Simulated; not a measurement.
The numbers below are computed, except where a source is named.
Question: The mean radii <r> (bohr) of the occupied orbitals of an atom or ion are listed with their occupations. Code: a radial shooting solver on a logarithmic mesh with Libxc functionals. Model: Dirac Kohn-Sham, LDA (Slater exchange, Perdew-Wang correlation), spin-unpolarised, spherical densities, finite nucleus; Fermi nuclear charge, rms radius of each element as measured or else 0.836 A^(1/3) + 0.57 fm.

orbital  occ.      <r>
1s1/2       2  0.01303
2s1/2       2  0.05378
2p1/2       2  0.04331
2p3/2       4  0.05391
3s1/2       2   0.1385
3p1/2       2   0.1296
3p3/2       4   0.1477
3d3/2       4   0.1268
3d5/2       6   0.1320
4s1/2       2   0.2779
4p1/2       2   0.2725
4p3/2       4   0.2987
4d3/2       1   0.2848

Name the element and its charge. Open shells, if any, fill j = l - 1/2 first.

Answer: Z = 95, americium, charge +58: Am58+ in [Kr] 4d1. The 1s radius gives Z: for a bare nucleus <r> = (2 gamma + 1)/(2Z) with gamma = sqrt(1 - (Z/c)^2), 0.01285 bohr for Z = 95, and screening makes it slightly larger (0.01303 here). The occupations add up to 37, and the charge is Z minus that.

Cost: the run behind this took 0.11 s of wall time on one thread (processor not recorded).
